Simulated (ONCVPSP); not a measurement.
# Logarithmic derivatives: bromine (Br), ONCV

| Item | Value |
| --- | --- |
| Element | Br |
| Generator | ONCVPSP 4.0.1 |
| Type | optimised norm-conserving Vanderbilt (ONCV) |
| Functional | PBE |
| Relativity | fully relativistic |
| Frozen core | [Ar] 3d10 |
| Valence charge | 7 |
| Reference configuration | 4s2 4p5 |
| Partial waves | 4s: rc 1.20 bohr, ncon 3, nbas 6, qcut 5.3 1/bohr, 2 projectors, debl 3.4 Ha; 4p: rc 1.60 bohr, ncon 4, nbas 9, qcut 6.2 1/bohr, 2 projectors, debl 2.5 Ha; d scattering state at 0.1 Ha: rc 1.30 bohr, ncon 5, nbas 10, qcut 6.2 1/bohr, 2 projectors, debl 1.1 Ha |
| Local potential | polynomial inside 0.80 bohr (lpopt 5, dvloc0 4 Ha) |
| Core correction | Teter function, fcfact 4, rcfact 1.55 |

Open shells are filled in proportion to 2j + 1.

The phase is arctan(r·R′/R) of the radial function R(r), unwrapped; energies in Ha, scanned from -2 to 5 Ha. A pole is an energy at which the radial function vanishes at the test radius. The pseudo phase is shifted by a multiple of π to meet the all-electron one at the reference energy, and phase errors are pseudo minus all-electron; the curves can meet again beyond the range given. Levels narrower than the energy grid can be missing from the lists of poles.

A narrow feature of the pseudo curve, probably an extra level, lies near -0.18 Ha in the s channel; the grid steps over it, so the window and error are not given (n/a).

For each channel, where are the poles, and over which energies does the pseudopotential scatter like the atom?

| channel | radius (bohr) | reference energy (Ha) | poles, all-electron | poles, pseudo | unbroken range about the reference energy with phases within 0.05 rad | phase error 1 Ha above the reference energy (rad) |
| --- | --- | --- | --- | --- | --- | --- |
| s | 1.22 | -0.74 | none | none | n/a | n/a |
| p3/2 | 1.62 | -0.28 | 2.66 | 2.65 | below 4.8 | -0.000 |
| p1/2 | 1.62 | -0.30 | 2.53 | 2.53 | below 4.9 | -0.000 |
| d5/2 | 1.32 | 0.10 | none | -1.97 | above -1.7 | +0.000 |
| d3/2 | 1.32 | 0.10 | none | none | above -1.7 | +0.000 |

Note: ghosts flagged at negative energy: d5/2 at -58.4 eV, d3/2 at -59.0 eV, s at -3.1 eV; GHOST(+) flagged for p3/2 at 155.8 eV. A true bound ghost makes a file unfit for plane-wave use.

Phases in the d5/2 channel:

```
E (Ha)  all-electron  pseudo
 -1.98         1.452   1.576
 -1.80         1.386   1.447
 -1.62         1.334   1.367
 -1.44         1.290   1.308
 -1.26         1.250   1.261
 -1.08         1.212   1.218
 -0.90         1.175   1.178
 -0.72         1.136   1.138
 -0.54         1.095   1.096
 -0.36         1.051   1.051
 -0.18         1.002   1.002
  0.00         0.947   0.947
  0.18         0.884   0.884
  0.36         0.810   0.811
  0.54         0.725   0.725
  0.72         0.624   0.625
  0.90         0.506   0.506
  1.08         0.368   0.368
  1.26         0.211   0.211
  1.44         0.040   0.040
  1.62        -0.139  -0.138
  1.80        -0.314  -0.312
  1.98        -0.476  -0.474
  2.16        -0.620  -0.616
  2.34        -0.743  -0.739
  2.52        -0.848  -0.843
  2.70        -0.937  -0.930
  2.88        -1.011  -1.004
  3.06        -1.075  -1.066
  3.24        -1.129  -1.119
  3.42        -1.175  -1.165
  3.60        -1.216  -1.204
  3.78        -1.251  -1.239
  3.96        -1.282  -1.269
  4.14        -1.310  -1.296
  4.32        -1.335  -1.320
  4.50        -1.358  -1.342
  4.68        -1.378  -1.361
  4.86        -1.397  -1.379
```

Timing: the ONCVPSP run behind this took 6.1 s (wall time) on one thread (processor not recorded).
